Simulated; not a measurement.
Gas-phase electronic energies from the program, PBE0-D4/def2-TZVP geometries. CBS: MP2 limit from def2 TZ/QZ plus the TZ coupled-cluster correction, frozen cores. DFT in def2-TZVPP. B3LYP here is the variant with VWN-RPA as its local correlation; programs differ in this. def2 core potentials past Kr. For Br, Sn outer-core shells are correlated without core-valence functions, which leaves a few kJ/mol of doubt a bond. Scalar relativity is left out up to krypton. Each species was taken in one conformer, which may not be the lowest.

Reaction (redistribution): `CO[Si](O)([SiH3])Br` + `[OH][Sn]([OH])([OH])[Cl]` → `CO[Si](O)([SiH3])Cl` + `[OH][Sn]([OH])([OH])[Br]`

| level | ΔE (kJ/mol) | difference from CCSD(T)/CBS |
| --- | --- | --- |
| PBE-D4 | -17.1 | 0.0 |
| B3LYP-D4 | -18.5 | -1.4 |
| ωB97M-V | -17.6 | -0.5 |
| PBE | -17.5 | -0.4 |
| PBE0 | -17.9 | -0.8 |
| SCS-MP2/def2-TZVPP | -16.8 | 0.3 |
| HF/def2-QZVPP | -19.4 | -2.3 |
| MP2/def2-QZVPP | -16.8 | 0.3 |
| SCS-MP2/def2-QZVPP | -17.1 | 0.0 |
| HF/CBS(def2) | -19.4 | -2.3 |
| CCSD(T)/CBS | -17.1 | 0 |

Largest T1 diagnostic among the species: 0.014.

CCSD(T)/CBS has its own doubt, a few kJ/mol and more with outer-core shells, so smaller differences from it don't rank the levels.

Wall times of runs on species here (8 to 13 atoms): PBE-D4/def2-TZVPP single point (4 runs), 1.9 to 7.5 s each on 2 to 4 threads, plus one NVIDIA H100 GPU for 2 of the runs; PBE0-D4/def2-TZVP vibrational analysis (2 runs), 2.2 to 6.4 min each on 4 threads. They ran on various AMD EPYC and Arm Neoverse processors. The hosts and some GPUs were shared with other jobs. The program was a development build.
